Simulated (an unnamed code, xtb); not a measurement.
PBE-D3(BJ) against CCSD(T) for hydrogen telluride, multiplicity 1. Each level is taken at its own relaxed geometries (xtb for GFN-FF, GFN1-xTB, GFN2-xTB; the unnamed code for the rest; where no basis is named, def2-TZVP with def2 ECPs; correlated levels with the program's default frozen cores; DFT functionals carry a dispersion term only where D3 is named).

The structure compared is the lowest at CCSD(T) among those that both levels reach and that pass the checks made (modes over 15 cm⁻¹, clear bonding, no singlet with degenerate open orbitals and, where defined, T1 under 0.022 for singlets or 0.03 for open shells and <S²> within 0.1 of the pure value). Its geometry at CCSD(T):

```xyz
3

Te     0.1494     0.7607     0.0218
H     -1.2246    -0.1550     0.0041
H      1.0751    -0.6058    -0.0259
```
Charge 0, spin multiplicity 1.

```
quantity                               GFN-FF  GFN1-xTB  GFN2-xTB  HF/STO-3G     HF  PBE-D3(BJ)    MP2  CCSD(T)  PBE-D3(BJ) − CCSD(T)
-------------------------------------  ------  --------  --------  ---------  -----  ----------  -----  -------  --------------------
mean Te–H bond (Å)                      1.661     1.646     1.641      1.624  1.643       1.671  1.639    1.651                +0.020
highest mode (cm⁻¹)                         -      2212      1972       2589   2278        2088   2261     2176                   -88
harmonic zero-point energy (kcal/mol)       -      7.56      6.94       9.01   7.92        7.18   7.76     7.50                 -0.32
```

A dash: that level gave no like point that passes the checks, or, for GFN-FF, its modes and saddle points are not compared.

The ab initio and DFT runs are restricted. Only some starts were tried; other isomers or loose complexes may lie lower. Modes are matched by rank, not by symmetry. 

CCSD(T) is a level with limits of its own, so these are differences from it and not errors. Differences are taken before rounding.
HF/STO-3G: All electrons are treated without relativity.
CCSD(T): Frozen orbitals beyond the core potentials: 4.
GFN-FF builds its bonding topology from the geometry at which each relaxation starts.
Bonds are judged by distance (1.2 times the sum of covalent radii, 1.32 for bridging hydrogen, 1.5 where pieces are held stiffly; atoms across a flat four-ring of two O, N, S or halogen bridges, and doubly bridged s-block atoms, are not joined).
